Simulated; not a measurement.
Coulomb parameter of the 5f shell of neutral curium in the model configuration [Rn] 5f7 6d1 7s2, as a second difference U = [E(n + 0.25) + E(n - 0.25) - 2 E(n)] / (0.25)^2 with all orbitals relaxed. "Bare": the charge of the atom changes with n. "Screened": the 6d shell takes up the change at fixed total charge, which measures U(5f,5f) + U(6d,6d) - 2 U(5f,6d). Method: scalar-relativistic Kohn-Sham, LDA (Slater exchange, Perdew-Wang correlation), spin-unpolarised, spherical densities, point nucleus; computed with a radial shooting solver on a logarithmic mesh with Libxc functionals.

case                     configuration  E - E(n) (eV)
start                 [Rn] 5f7 6d1 7s2          0.000
bare +0.25         [Rn] 5f7.25 6d1 7s2         -1.427
bare -0.25         [Rn] 5f6.75 6d1 7s2          2.080
screened +0.25  [Rn] 5f7.25 6d0.75 7s2         -1.111
screened -0.25  [Rn] 5f6.75 6d1.25 7s2          1.289

U(bare) = 10.443 eV, U(screened by 6d) = 2.851 eV, against the Slater integral F0(5f,5f) = 20.270 eV with frozen orbitals. The step up makes a negative ion, whose loosely bound charge lowers the bare value.

Cost: 5 timed runs behind this took 0.22 s of wall time each, on one thread (processor not recorded).
